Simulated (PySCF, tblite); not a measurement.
Species: C4H8GeOS.
SMILES: `C=C([S][GeH3])C(C)=O`

Jobs on this species (15 atoms, 88 electrons) with PySCF (density fitting) and tblite. Hardware of each: one thread, Arm Neoverse V1 (aarch64) (shared host). The host was shared with other jobs, so the times are rough.

```csv
level and settings,work,basis functions,SCF cycles,wall time
GFN2-xTB,Hessian by finite differences,–,–,–
GFN2-xTB,L-BFGS relaxation,–,–,–
wB97X-D/def2-SVPD,"8 singlets by full TDDFT, 3 Tamm–Dancoff triplets, polarisability, density and orbital grids written",232,?,?
PBE0/pcSseg-1,"shieldings, charges and field gradients",190,13,45 s
```

Fill in the missing figures.

- wB97X-D/def2-SVPD; 8 singlets by full TDDFT, 3 Tamm–Dancoff triplets, polarisability, density and orbital grids written: 96 s, 13 SCF cycles

Compound: C₄H₇BCl₃Ga.
SMILES: `[Ga-]1([Cl+][BH2-][Cl+]1)([CH2]CCl)[C]#C`

Jobs on this species (16 atoms, 118 electrons) with PySCF (density fitting) and tblite. Hardware of each: an Arm Neoverse N1 with one thread, shared host. Times come from a shared host and carry two figures at best.

All jobs:

```tsv
level and settings	work	basis functions	SCF cycles	wall time
GFN2-xTB	Hessian by finite differences	–	–	–
GFN2-xTB	L-BFGS relaxation	–	–	–
PBE0/pcSseg-1	shieldings, charges and field gradients	233	12	1.7 min
```

C2H10B2FN3.
SMILES: `CNB(N)N(C)BF`

Jobs on this species (18 atoms, 62 electrons) with PySCF (density fitting) and tblite. Hardware of each: one thread, Arm Neoverse V2 (aarch64), no GPU, shared host. Other jobs ran on the host; a repeat could differ by tens of per cent or more.

| level and settings | work | basis functions | SCF cycles | wall time |
| --- | --- | --- | --- | --- |
| PBE0/pcSseg-1 | shieldings, charges and field gradients, density and orbital grids written | 186 | ? | ? |
| GFN2-xTB | L-BFGS relaxation | – | – | – |
| CAM-B3LYP/def2-SVPD | 8 singlets by full TDDFT, 3 Tamm–Dancoff triplets, polarisability | 243 | 13 | 53 s |

Q: Fill in the missing figures.

A: 
- PBE0/pcSseg-1; shieldings, charges and field gradients, density and orbital grids written: 28 s, 14 SCF cycles
